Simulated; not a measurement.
`BCC(B)C` + `CB(C)C` → `BCB(C)C` + `BC(C)C`  (formal exchange of groups at a B–C bond)

Gas-phase electronic energies from the program, PBE0-D4/def2-TZVP geometries. CCSD(T)/CBS adds triple-zeta CCSD(T) − MP2 to the extrapolated MP2 energy (def2 sets, frozen cores). DFT in def2-TZVPP. Each species was taken in one conformer, which may not be the lowest.

`BCC(B)C`:

```xyz
15

B     1.150    0.814    0.961
C     0.869    0.482   -0.516
C    -0.437   -0.069    0.189
B    -1.033    0.753   -0.966
C    -0.490   -1.574    0.271
H     0.870    1.902    1.372
H     1.708    0.016    1.653
H     1.363   -0.321   -1.049
H     0.695    1.358   -1.172
H    -0.571    0.418    1.187
H    -1.299    1.907   -0.803
H    -1.285    0.196   -1.993
H    -0.533   -2.002   -0.732
H    -1.386   -1.892    0.807
H     0.378   -1.989    0.790
```

`CB(C)C`:

```xyz
13

C     0.311    0.026    1.539
B     0.006    0.030    0.000
C     1.049   -0.584   -0.997
C    -1.351    0.598   -0.543
H    -0.243    0.765    2.121
H     1.378    0.109    1.768
H     0.009   -0.964    1.915
H     0.605   -1.005   -1.904
H     1.731   -1.312   -0.551
H     1.675    0.257   -1.333
H    -1.760    1.422    0.047
H    -2.082   -0.222   -0.464
H    -1.328    0.881   -1.598
```

`BCB(C)C`:

```xyz
15

B    -1.656    0.711    1.049
C    -0.949   -0.618    0.711
B     0.304   -0.226   -0.177
C     0.286   -0.552   -1.709
C     1.541    0.486    0.465
H    -1.221    1.430    1.903
H    -2.614    1.080    0.431
H    -1.591   -1.329    0.187
H    -0.529   -1.045    1.630
H     0.559   -1.613   -1.809
H     1.009    0.014   -2.301
H    -0.706   -0.460   -2.159
H     1.578    0.467    1.555
H     2.488    0.112    0.063
H     1.500    1.543    0.162
```

`BC(C)C`:

Z-matrix (Å, degrees):
```
C
C 1 1.524
C 1 1.524 2 112.3
B 1 1.546 2 116.9 3 139.3
H 1 1.119 2 107.1 3 -117.3
H 2 1.094 1 111.6 3 55.6
H 2 1.094 1 110.4 3 -63.6
H 2 1.092 1 111.7 3 176.8
H 3 1.092 1 111.7 2 -176.9
H 3 1.094 1 110.4 2 63.6
H 3 1.094 1 111.6 2 -55.6
H 4 1.199 1 120.5 2 -161.9
H 4 1.199 1 120.5 2 24.5
```

CCSD(T)/CBS gives +1.6 kJ/mol.

**Question.** Another level gave -5.8 kJ/mol. Which?
A. ωB97M-V/def2-TZVPP
B. PBE-D4/def2-TZVPP
C. B2PLYP/def2-TZVPP
D. PBE0/def2-TZVPP

**Answer.** C. B2PLYP -5.8, PBE0 10.3, ωB97M-V 3.8, PBE-D4 17.2 kJ/mol.

Largest T1 diagnostic among the species: 0.011.

From PBE to PBE0 (25 % exact exchange), in def2-TZVPP and without D4, ΔE moves by −4.9 kJ/mol. The D4 term adds +3.2 kJ/mol with B3LYP and +1.4 kJ/mol with PBE0; it sums over pairs of atoms, weighted by their polarisabilities, and B3LYP, whose exchange is more repulsive, gets the larger term. In def2-TZVPP, CCSD(T) changes the Hartree–Fock value by +51.6 kJ/mol (the triples alone add +8.6 kJ/mol) and MP2 changes it by +62.5 kJ/mol.

B3LYP here is the variant with VWN-RPA as its local correlation; programs differ in this.

CCSD(T)/CBS has its own doubt, a few kJ/mol and more with outer-core shells, so smaller differences from it don't rank the levels.

Wall-clock times of runs on species here (13 to 15 atoms): PBE-D4/def2-TZVPP single point (4 runs), 1.2 to 5.5 s each; PBE0-D4/def2-TZVPP single point (4 runs), 1.4 to 6 s each; B97M-V/def2-TZVPP single point (2 runs), 2.9 to 13 s each; PBE0-D4/def2-TZVP relaxation (4 runs), 8.5 s to 1.7 min each; PBE0-D4/def2-TZVP vibrational analysis (2 runs), 69 s to 5.3 min each; CCSD(T)/def2-TZVPP single point (4 runs), 26 s to 15 min each. They ran on 2 to 4 threads of various Arm Neoverse and Intel Xeon processors (where recorded). Some hosts were shared, and the program was a development build.
